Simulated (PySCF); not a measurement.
17O chemical shifts

All values are calculated (PySCF 2.14): structure optimised with GFN2-xTB, σ from GIAO-PBE0/pcSseg-1. One computed conformer, relativity neglected, rapidly exchanging positions averaged, isolated molecule.

Shieldings were converted by a linear fit to measured shifts: 17O (scatter 10.7 ppm rms, 12.2 ppm with the 3 outliers that the fit left out vs liquid water, solution or neat liquid). Occasional misses reach two or three times the rms, and more in compound classes unlike the fitted ones.

Q: Give the 17O shifts of `C[Si@@H]1C[C@H]1[SiH](O)O`, `C=COC1=CC(=C)[Si@H]1C`.

A: 
| compound | environment | δ (ppm) |
| --- | --- | --- |
| [CH3:1][Si@@H:2]1[CH2:3][C@H:4]1[SiH:5]([OH:6])[OH:7] | O6: oxygen bonded to Si, H | 4.8 |
| [CH3:1][Si@@H:2]1[CH2:3][C@H:4]1[SiH:5]([OH:6])[OH:7] | O7: oxygen bonded to Si, H | -1.7 |
| C=COC1=CC(=C)[Si@H]1C | ether oxygen | 152.4 |

Q: Order these by 17O shift, lowest first.
A. CO[SiH2]c1ccccc1
B. C=CO/C=C1/C[SiH2]C1=C
C. C=C([SiH2]C)c1ccoc1

A: A (-48.5 ppm, oxygen bonded to C, Si), B (145.1 ppm, ether oxygen), C (234.1 ppm, aromatic ring oxygen).

Cost: 5 timed runs behind this (PBE0/pcSseg-1 NMR shielding; inputs of 17 to 19 atoms) took 48 to 94 s of wall time each (median 77 s), on one thread of Arm Neoverse N1. The hosts were shared with other jobs, which can slow a run.
